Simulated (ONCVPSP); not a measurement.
**Configuration tests for astatine (At) (ONCV)**

* Element: astatine
* Generator: ONCVPSP 4.0.1
* Type: optimised norm-conserving Vanderbilt (ONCV)
* Functional: PBE
* Relativity: scalar-relativistic
* Frozen core: [Xe] 4f14 5d10
* Valence charge: 7
* Reference configuration: 6s1.75 6p5.25
* Partial waves: 6s: rc 1.85 bohr, ncon 3, nbas 5, qcut 2.9 1/bohr, local; 6p: rc 1.95 bohr, ncon 4, nbas 9, qcut 5.1 1/bohr, 2 projectors, debl 1.3 Ha
* Local potential: the s channel
* Core correction: none

Energies are relative to the spin-unpolarised reference configuration 6s1.75 6p5.25; without spin polarisation the order of configurations can differ from experiment.

Task: Give the all-electron excitation energy and the error of the potential for: 6s2 6p5; 6s2 6p4; 6s2 6p3; 6s1 6p6.

Result:

```tsv
valence configuration	charge	ΔE all-electron (eV)	error AE − PS (meV)
6s2 6p5	0	-3.186	+0.6
6s2 6p4	+1	7.298	-6.2
6s2 6p3	+2	26.001	-27
6s1 6p6	0	9.679	+1.2
```

Levels in the configuration 6s2 6p3:

```json
{"level": "6s", "all-electron (eV)": "-37.240", "pseudo (eV)": "-37.278"}
{"level": "6p", "all-electron (eV)": "-23.073", "pseudo (eV)": "-23.091"}
```

The ONCVPSP run behind this took 3.7 s (wall time) on one thread (processor not recorded).
